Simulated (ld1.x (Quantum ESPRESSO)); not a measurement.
## Pseudopotential generation for iron (Fe): RRKJ, revPBE, scalar-relativistic.

The input file (ld1.x (Quantum ESPRESSO) 7.5):

```
&input
   title='Fe', zed=26., rel=1, dft='REVPBE', iswitch=3,
   config='[Ar] 3d6 4s1 4p0',
   nld=3, rlderiv=1.40, eminld=-10.0, emaxld=5.0, deld=0.04
 /
 &inputp
   pseudotype=2, tm=.false., lloc=1,
   nlcc=.true., new_core_ps=.true.,
   file_pseudopw='Fe.UPF', file_wfcaegen='ae.wfc', file_wfcncgen='nc.wfc', file_beta='beta', file_chi='chi'
 /
3
3S  1  0   2.00   0.00  0.85  0.85  0.0
3D  3  2   6.00   0.00  1.10  1.10  0.0
3P  2  1   6.00   0.00  1.30  1.30  0.0
 &test
   configts(1)='3s2 3p6 3d6 4s1 4p0'
 /
```

Command:

```bash
ld1.x < Fe.in > Fe.out
```

The program printed (shortened: banner, matrices, multipoles, cross overlaps and the repeated all-electron block are left out):

```
[... start of the log left out ...]
     Eh   =    1060.453713 Ry,     530.226857 Ha,   14428.207794 eV
     Exc  =    -111.015278 Ry,     -55.507639 Ha,   -1510.439804 eV

     normalization and overlap integrals

     s(1S/1S) =  1.000000  <r> =   0.0584  <r2> =    0.0046  r(max) =   0.0385
     s(2S/2S) =  1.000000  <r> =   0.2668  <r2> =    0.0841  r(max) =   0.2213
     s(2P/2P) =  1.000000  <r> =   0.2355  <r2> =    0.0681  r(max) =   0.1790
     s(3S/3S) =  1.000000  <r> =   0.8109  <r2> =    0.7592  r(max) =   0.6990
     s(3P/3P) =  1.000000  <r> =   0.8581  <r2> =    0.8686  r(max) =   0.7167
     s(3D/3D) =  1.000000  <r> =   1.1108  <r2> =    1.6335  r(max) =   0.7167
     s(4S/4S) =  1.000000  <r> =   2.7205  <r2> =    8.4892  r(max) =   2.2920
     s(4P/4P) =  1.000000  <r> =   3.4912  <r2> =   14.0994  r(max) =   2.8703

     ------------------------ End of All-electron run ------------------------

     --------------------- Generating NC pseudopotential ---------------------

      Generating local pot.: lloc=1, matching radius rcloc =   1.3000

      Computing core charge for nlcc:

       r > 0.39 : true rho core
      Core charge pseudized with two Bessel functions
      Integrated core pseudo-charge :   8.04

      Wfc   3S  rcut= 0.854  Estimated cut-off energy=      173.89 Ry
     l=   0 Node at 0.15991761
      This function has    1 nodes for 0 < r <    0.854

 %%%%%%%%%%%%%%%%%%%%%%%%%%%%%%%%%%%%%%%%%%%%%%%%%%%%%%%%%%%%%%%%%%%%%%%%%%%%%%
     Error in routine compute_phi (1):
     phi has nodes before r_c
 %%%%%%%%%%%%%%%%%%%%%%%%%%%%%%%%%%%%%%%%%%%%%%%%%%%%%%%%%%%%%%%%%%%%%%%%%%%%%%

     stopping ...
```

The run stopped because the RRKJ expansion in Bessel functions gave a pseudo-wave with a node inside its radius.

The run took about 0.7 s on one core of a shared server CPU.
